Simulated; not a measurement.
C₆H₆, SMILES C=CC#CC=C.

Geometry optimised at PBE0-D3(BJ)/def2-SVP.

Two levels are set side by side: PBE/def2-TZVPD and PBE0/def2-TZVPD. Energy differences of separate SCF runs at the same geometry; the states with an electron removed or added have multiplicity 2 and 2. Differences are taken from unrounded values.

```tsv
quantity	PBE0
vertical ionisation energy (eV)	8.33
vertical singlet–triplet gap (eV)	2.73
```

What does PBE give, and how far is it from PBE0? (An estimate is asked for; the answer gives what the named calculation found.)


```csv
quantity,PBE,PBE minus PBE0
vertical ionisation energy (eV),8.29,-0.04
vertical singlet–triplet gap (eV),2.64,-0.09
```
